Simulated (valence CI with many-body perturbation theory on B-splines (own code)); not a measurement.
## Energy levels of Md88+

Calculated by relativistic CI+MBPT: three valence electrons over a frozen Dirac-Fock core [Ne], a basis of 11 s, 11 p, 9 d, 7 f, 5 g, 2 h, 1 i functions for each j, with the one-electron correlation potential Σ1 (screened to all orders), the two-electron term Σ2, the three-electron term Σ3, Breit, model QED; selected single and double excitations, second order for the rest (own B-spline code, finite nucleus).

The last digits are not significant, and no measured levels were compared; by estimate large intervals hold to a few tenths of a per cent, small ones and those within an open d or f shell to about a per cent.

Levels 1 to 45 of 70, with energies above the lowest level, (3s^2 3p1/2) J=1/2. "Leading %" is the weight of the configuration and term that name the level; weights of strongly mixed levels are sums over their largest components and can fall short. In the jj column 3d3/2^4 stands for four electrons in 3d with j = 3/2. Lifetimes count E1, E2, E3, M1 and M2 decay at the calculated energies, and are blank where another channel may lead or the interval is too uncertain; long ones can be off by a factor of two.

```tsv
No.	Configuration	Term	J	E (eV)	Leading %	Leading jj	Lifetime	Second component
1	3s2 3p	2P°	1/2	0.0	100	3s^2 3p1/2 (100 %)		
2	3s 3p2	4P	1/2	285.9	47	3s 3p1/2^2 (100 %)	10.6 ps	33 % 3s 3p2 2S
3	3s2 3p	2P°	3/2	1711.1	99	3s^2 3p3/2 (99 %)	22.4 ps	
4	3s 3p2	4P	3/2	1947.5	85	3s 3p1/2 3p3/2 (98 %)	2.74 ps	11 % 3s 3p2 2D
5	3s 3p2	2D	5/2	1975.9	65	3s 3p1/2 3p3/2 (99 %)	25.8 ps	35 % 3s 3p2 4P
6	3s 3p2	2D	3/2	1997.5	34	3s 3p1/2 3p3/2 (66 %)	147 fs	34 % 3s2 3d 2D
7	3s 3p2	2P	1/2	2021.2	68	3s 3p1/2 3p3/2 (100 %)	17.0 fs	32 % 3s 3p2 4P
8	3s2 3d	2D	3/2	2070.1	64	3s^2 3d3/2 (64 %)	11.8 fs	22 % 3s 3p2 2D
9	3s 3p 3d	4F°	3/2	2257.3	65	3s 3p1/2 3d3/2 (92 %)	7.59 ps	17 % 3s 3p 3d 2D°
10	3s 3p 3d	2F°	5/2	2288.1	37	3s 3p1/2 3d3/2 (100 %)	15.0 ps	37 % 3s 3p 3d 4F°
11	3p3	2P°	3/2	2289.7	31	3p1/2^2 3p3/2 (63 %)	238 fs	18 % 3p3 2D°
12	3s 3p 3d	4D°	1/2	2331.8	52	3s 3p1/2 3d3/2 (100 %)	22.6 fs	42 % 3s 3p 3d 2P°
13	3s 3p 3d	4D°	3/2	2353.2	22	3s 3p1/2 3d3/2 (71 %)	12.1 fs	20 % 3s 3p 3d 2P°
14	3s2 3d	2D	5/2	2389.0	99	3s^2 3d5/2 (99 %)	634 fs	
15	3p2 3d	2D	3/2	2601.0	43	3p1/2^2 3d3/2 (99 %)	3.09 ps	32 % 3p2 3d 4F
16	3s 3p 3d	4P°	5/2	2631.0	38	3s 3p1/2 3d5/2 (100 %)	657 fs	32 % 3s 3p 3d 4D°
17	3s 3p 3d	2F°	7/2	2655.0	41	3s 3p1/2 3d5/2 (100 %)	753 fs	36 % 3s 3p 3d 4F°
18	3s 3p 3d	2F°	5/2	2670.3	49	3s 3p1/2 3d5/2 (100 %)	693 fs	24 % 3s 3p 3d 2D°
19	3s 3p 3d	2P°	3/2	2674.4	39	3s 3p1/2 3d5/2 (98 %)	336 fs	30 % 3s 3p 3d 2D°
20	3p2 3d	2D	5/2	2969.7	37	3p1/2^2 3d5/2 (99 %)	648 fs	18 % 3p2 3d 4D
21	3s 3p2	4P	5/2	3674.8	65	3s 3p3/2^2 (100 %)	70.8 fs	35 % 3s 3p2 2D
22	3s 3p2	2S	1/2	3731.8	67	3s 3p3/2^2 (99 %)	23.3 fs	21 % 3s 3p2 4P
23	3s 3p2	2P	3/2	3742.4	57	3s 3p3/2^2 (100 %)	11.5 fs	32 % 3s 3p2 2D
24	3p3	2D°	5/2	3969.0	43	3s 3p3/2 3d3/2 (56 %)	61.3 fs	22 % 3s 3p 3d 4D°
25	3p3	4S°	3/2	3985.4	36	3p1/2 3p3/2^2 (65 %)	24.7 fs	29 % 3p3 2D°
26	3s 3p 3d	4P°	1/2	4000.7	77	3s 3p3/2 3d3/2 (92 %)	28.6 fs	10 % 3s 3p 3d 4D°
27	3s 3p 3d	4D°	3/2	4003.9	34	3s 3p3/2 3d3/2 (74 %)	14.4 fs	19 % 3s 3p 3d 4P°
28	3s 3p 3d	2F°	7/2	4011.3	47	3s 3p3/2 3d3/2 (99 %)	31.1 fs	42 % 3s 3p 3d 4F°
29	3p3	2P°	1/2	4013.9	63	3p1/2 3p3/2^2 (63 %)	21.7 fs	18 % 3s 3p 3d 2P°
30	3p3	2D°	5/2	4019.0	35	3s 3p3/2 3d3/2 (64 %)	14.7 fs	23 % 3s 3p 3d 4F°
31	3s 3p 3d	2D°	3/2	4059.4	54	3s 3p3/2 3d3/2 (90 %)	10.2 fs	16 % 3s 3p 3d 4P°
32	3s 3p 3d	2F°	5/2	4075.3	49	3s 3p3/2 3d3/2 (79 %)	8.44 fs	20 % 3p3 2D°
33	3s 3p 3d	2P°	1/2	4088.8	50	3s 3p3/2 3d3/2 (72 %)	7.91 fs	27 % 3p3 2P°
34	3p2 3d	2F	5/2	4266.8	44	3p1/2 3p3/2 3d3/2 (86 %)	50.1 fs	32 % 3p2 3d 4F
35	3p2 3d	4F	3/2	4281.2	40	3p1/2 3p3/2 3d3/2 (96 %)	27.9 fs	25 % 3p2 3d 4D
36	3p2 3d	4D	1/2	4286.5	80	3p1/2 3p3/2 3d3/2 (99 %)	22.7 fs	16 % 3p2 3d 2P
37	3p2 3d	2G	7/2	4294.1	57	3p1/2 3p3/2 3d3/2 (99 %)	25.3 fs	25 % 3p2 3d 2F
38	3s 3p 3d	4F°	9/2	4311.7	100	3s 3p3/2 3d5/2 (100 %)	42.1 ps	
39	3s 3d2	4F	3/2	4320.4	36	3s 3d3/2^2 (55 %)	16.1 fs	15 % 3s 3d2 2D
40	3p2 3d	4F	5/2	4325.6	25	3p1/2 3p3/2 3d3/2 (73 %)	18.0 fs	24 % 3p2 3d 2D
41	3p2 3d	2P	1/2	4332.0	26	3p1/2 3p3/2 3d3/2 (73 %)	23.6 fs	25 % 3p2 3d 4P
42	3s 3p 3d	2D°	5/2	4344.4	44	3s 3p3/2 3d5/2 (99 %)	109 fs	39 % 3s 3p 3d 4P°
43	3s 3p 3d	4D°	7/2	4355.1	49	3s 3p3/2 3d5/2 (99 %)	311 fs	40 % 3s 3p 3d 2F°
44	3s 3d2	4F	3/2	4356.3	34	3p1/2 3p3/2 3d3/2 (57 %)	10.4 fs	25 % 3p2 3d 2D
45	3s 3p 3d	2D°	3/2	4363.1	45	3s 3p3/2 3d5/2 (99 %)	141 fs	34 % 3s 3p 3d 2P°
```

The ionisation energy to 3s2 1S_0 of the next ion comes out as 14785 eV (NIST: 14800 ± 300 eV (theoretical)). All 70 levels together are meant to be complete up to 4865.7 eV.

Time and hardware: the calculation behind this took 82 s of wall time on one thread of Arm Neoverse V2. The host was shared, so the time is rough.
